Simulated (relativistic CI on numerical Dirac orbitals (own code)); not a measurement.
**Po23+: computed level list**

Calculated at this level of theory: Dirac-Coulomb-Breit CI, separate exchange-only KLI orbitals for each configuration, a model potential for QED, unscaled Slater integrals (own radial code, finite nucleus).

CI space (outside the closed core [Kr] 4d10): 4f14 5s, 4f14 5p, 4f13 5s2, 4f14 5d, 4f12 5s 5p2, 4f13 5s 5p, 4f12 5s2 5p, 4f13 5p2, 4f14 5f, 4f12 5s 5d2, 4f12 5s2 5d, 4f14 5g, 4f13 5s 5d, 4f13 5p 5d, 4f12 5s 5p 5d, 4f14 6s. Levels of other configurations are missing.

The lowest level is 4f14 5s 2S_1/2, with 100 % of that term; Hund's rules for 4f14 5s give 2S with J = 1/2, in agreement.

```
No.  Configuration  Term     J  E (cm⁻¹)    %  Next component (%)  Landé g
  1        4f14 5s    2S   1/2         0  100                        2.000
  2        4f14 5p   2P°   1/2    420981  100                        0.663
  3       4f13 5s2   2F°   7/2    471201   99      1 4f13 5p2 2F°    1.139
  4       4f13 5s2   2F°   5/2    519848   99      1 4f13 5p2 2F°    0.853
  5        4f14 5p   2P°   3/2    728164  100                        1.332
  6     4f13 5s 5p    4D   7/2    837375   37               25 4F    1.208
  7     4f13 5s 5p    2G   7/2    866103   34               29 4D    1.105
  8     4f13 5s 5p    4G   9/2    869226   39               34 2G    1.191
  9     4f13 5s 5p    4F   5/2    872559   27               25 2D    1.073
 10     4f13 5s 5p    4G   5/2    888726   55               23 2F    0.765
 11     4f13 5s 5p    2D   5/2    918990   36               19 4G    1.023
 12     4f13 5s 5p    2G   7/2    920192   42               31 4G    0.989
 13     4f13 5s 5p    4F   3/2    925047   49               34 2D    0.663
 14     4f13 5s 5p    4G  11/2   1143968  100                        1.270
 15     4f13 5s 5p    2D   3/2   1153649   64               35 4D    0.934
 16     4f13 5s 5p    4D   5/2   1157545   41               28 2F    1.156
 17     4f13 5s 5p    4F   7/2   1163408   34               32 2F    1.224
 18     4f13 5s 5p    4F   9/2   1164096   60               23 2G    1.252
 19     4f13 5s 5p    4D   1/2   1183612  100                       -0.008
 20     4f13 5s 5p    4D   3/2   1197855   47               31 4F    0.861
 21     4f13 5s 5p    2G   9/2   1201763   59               40 4G    1.135
 22     4f13 5s 5p    4F   5/2   1210314   38               24 2F    1.025
 23     4f13 5s 5p    4F   7/2   1213403   31               31 2F    1.103
 24     4f13 5s 5p    2D   5/2   1229216   76               14 4F    1.145
 25     4f13 5s 5p    2G   9/2   1230178   83               12 4F    1.138
 26     4f13 5s 5p    2F   7/2   1243932   73               17 2G    1.113
 27     4f13 5s 5p    2D   3/2   1273755   78               19 4F    0.723
 28     4f13 5s 5p    2G   7/2   1279791   71               18 2F    0.949
 29     4f13 5s 5p    2F   5/2   1292576   79                8 2D    0.873
 30       4f13 5p2   2F°   7/2   1323648   34              21 4F°    1.142
 31    4f12 5s2 5p   4G°  11/2   1365839   62              19 2H°    1.204
 32    4f12 5s2 5p   2I°  13/2   1371991   44              29 4I°    1.118
 33       4f13 5p2   2F°   5/2   1376170   37              31 4G°    0.851
 34    4f12 5s2 5p   2F°   7/2   1378966   32              32 4D°    1.193
 35    4f12 5s2 5p   2G°   9/2   1383006   34              26 2H°    1.088
 36        4f14 5d    2D   3/2   1387911   99     1 4f13 5s 5p 2D    0.798
 37    4f12 5s2 5p   2D°   3/2   1413190   43              24 2P°    0.976
 38    4f12 5s2 5p   2F°   5/2   1414906   44              30 4G°    0.876
 39    4f12 5s2 5p   4I°  11/2   1415090   54              20 2I°    0.993
 40    4f12 5s2 5p   4G°   9/2   1416345   34              30 4H°    1.044
 41    4f12 5s2 5p   4G°   7/2   1425407   33              24 2G°    1.024
 42    4f12 5s2 5p   2H°   9/2   1430054   31              24 2G°    0.991
 43    4f12 5s2 5p   4F°   5/2   1431254   40              30 4D°    1.138
 44    4f12 5s2 5p   2F°   7/2   1436950   29              28 4G°    1.056
 45        4f14 5d    2D   5/2   1444019  100                        1.199
```

Energies count from the lowest computed level; ° marks odd parity.

The mean weight of the leading LS term, summed over parents, in these 45 levels is 58 %, and that of the leading jj configuration (from the same eigenvectors) 97 %, so the LS labels are nominal.

At this charge transitions that keep the count of f electrons are usually good to a few per cent. Levels that differ in their count of f electrons can be misplaced by several ten thousand cm⁻¹, since the correlation energy of f electrons is missing or only estimated; rates across such gaps can be off by orders of magnitude.

LS names give the leading component of a level, which can be under half, so a name can repeat, a term be missing and a line seem to break the LS rules.

Cost: the run behind this took 3.2 s on one thread (processor not recorded).
